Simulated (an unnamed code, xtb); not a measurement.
# Relaxing a trial structure of CHF3Si2+

The starting geometry of this gas-phase doublet has its atoms placed at random.

```yaml
atoms:
  - { symbol: C, position_ang: [0.4288, -0.1019, 0.1678] }
  - { symbol: F, position_ang: [0.7380, 1.7775, 0.1651] }
  - { symbol: F, position_ang: [0.3410, 0.3372, -1.7974] }
  - { symbol: F, position_ang: [-0.2596, -1.6847, 0.4740] }
  - { symbol: Si, position_ang: [-0.6170, -0.5752, 1.6730] }
  - { symbol: Si, position_ang: [-0.0037, -1.4995, -1.7514] }
  - { symbol: H, position_ang: [1.3538, -0.3863, 1.3340] }
```

**Question.** Guess where an optimisation with r2SCAN-D4/def2-SVP ends from this start.

**Answer.** It ends as a structure with F4 bridging Si5 and Si6, given below by its coordinates. Distances that change by over a tenth: F3–Si6 (1.87 → 1.61 Å), F4–Si6 (2.25 → 1.92 Å). Contacts that close: C1–F2 (1.90 → 1.33 Å), C1–Si6 (2.41 → 1.98 Å), C1–H7 (1.52 → 1.12 Å).

The energy falls by 9.04 eV over 20 steps:

```tsv
step	E − E(last) (eV)
1	9.044
3	2.066
5	0.714
7	0.355
9	0.279
12	0.049
14	0.008
16	0.003
18	0.000
20	0.000
```

Final geometry (Å):

```xyz
7

C     0.8020    0.1908    0.5016
F     1.0283    1.4997    0.3763
F    -0.6545   -0.2859   -1.8887
F    -0.4736   -1.8680    0.1327
Si   -0.9325   -0.4530    1.1471
Si    0.6217   -0.9179   -1.1299
H     1.5900   -0.2985    1.1260
```

From the same start GFN2-xTB ends elsewhere, differing in F4–Si6 (3.18 against 1.92 Å here).

From so rough a start the end depends on the optimiser's path, so another program may land elsewhere. The end wasn't checked by frequencies. Open shells are spin-unrestricted. Run with the unnamed code, 2.5 min on 2 threads of Intel(R) Xeon(R) Platinum 8259CL CPU @ 2.50GHz (Skylake/Cascade Lake), with other jobs on the host.
